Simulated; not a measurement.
`F[Si]1([GeH3])CS1` + `BNC` → `B[N](C)[GeH3]` + `F[SiH]1CS1`  (cleavage of the Ge–Si bond)

Gas-phase electronic energies from the program, PBE0-D4/def2-TZVP geometries. CBS: MP2 limit from def2 TZ/QZ plus the TZ coupled-cluster correction, frozen cores. DFT in def2-TZVPP. For Ge outer-core shells are correlated without core-valence functions, which leaves a few kJ/mol of doubt a bond. Scalar relativity is left out up to krypton.

`F[Si]1([GeH3])CS1`:

```xyz
10

F     0.128   -1.977   -1.076
Si   -0.279   -0.629   -0.323
Ge    1.280    1.084   -0.793
C    -1.169   -0.801    1.269
S    -2.290   -0.176   -0.103
H     2.715    0.579   -0.587
H     0.995    2.245    0.168
H     1.108    1.554   -2.243
H    -1.043   -0.085    2.076
H    -1.446   -1.794    1.611
```

`BNC`:

```xyz
9

B     0.818    0.020    1.146
N    -0.300    0.236    0.361
C    -0.469   -0.127   -1.027
H     1.770   -0.523    0.662
H     0.801    0.384    2.287
H    -1.103    0.693    0.764
H     0.440   -0.613   -1.379
H    -1.304   -0.821   -1.162
H    -0.654    0.751   -1.653
```

`B[N](C)[GeH3]`:

```xyz
12

B     1.507   -0.305   -0.622
N     0.281    0.054   -0.076
C     0.027    1.371    0.482
Ge   -1.153   -1.130   -0.012
H     1.655   -1.409   -1.067
H     2.399    0.499   -0.637
H     0.924    1.986    0.398
H    -0.251    1.310    1.540
H    -0.788    1.878   -0.047
H    -1.565   -1.300    1.462
H    -0.710   -2.454   -0.634
H    -2.326   -0.500   -0.787
```

`F[SiH]1CS1`:

```xyz
7

F    -1.925   -0.289   -0.913
Si   -0.676    0.469   -0.288
C     0.798   -0.493    0.184
S    -0.151    0.164    1.682
H    -0.617    1.806   -0.897
H     0.772   -1.577    0.125
H     1.799   -0.080    0.107
```

```json
{"level": "PBE", "ΔE (eV)": "0.44"}
{"level": "MP2/def2-TZVPP", "ΔE (eV)": "0.15"}
{"level": "SCS-MP2/def2-TZVPP", "ΔE (eV)": "0.12"}
{"level": "CCSD/def2-TZVPP", "ΔE (eV)": "0.19"}
```

Problem. What does CCSD(T)/CBS give? (Estimate.)

Solution. The program gave: +0.23 eV. The listed levels differ from it by 0.21, -0.08, -0.11, -0.04 eV.

Largest T1 diagnostic among the species: 0.013.

From PBE to PBE0 (25 % exact exchange), in def2-TZVPP and without D4, ΔE moves by −0.04 eV.

CCSD(T)/CBS has its own doubt, a few kJ/mol and more with outer-core shells, so smaller differences from it don't rank the levels.

Wall times of runs on species here (7 to 12 atoms): PBE0-D4/def2-TZVPP single point (4 runs), 0.85 to 4.4 s each on 2 to 4 threads; PBE0-D4/def2-TZVP relaxation (4 runs), 4.7 to 41 s each on 2 to 4 threads, plus one NVIDIA H100 GPU for one of the runs; CCSD(T)/def2-TZVPP single point (4 runs), 3.3 to 80 s each on 2 to 4 threads, plus one NVIDIA H100 GPU for one of the runs; PBE0-D4/def2-TZVP vibrational analysis (3 runs), 28 s to 1.7 min each on 2 to 4 threads, plus one NVIDIA H100 GPU for one of the runs. They ran on various AMD EPYC, Arm Neoverse and Intel Xeon processors. The hosts and some GPUs were shared, and the program was a development build.
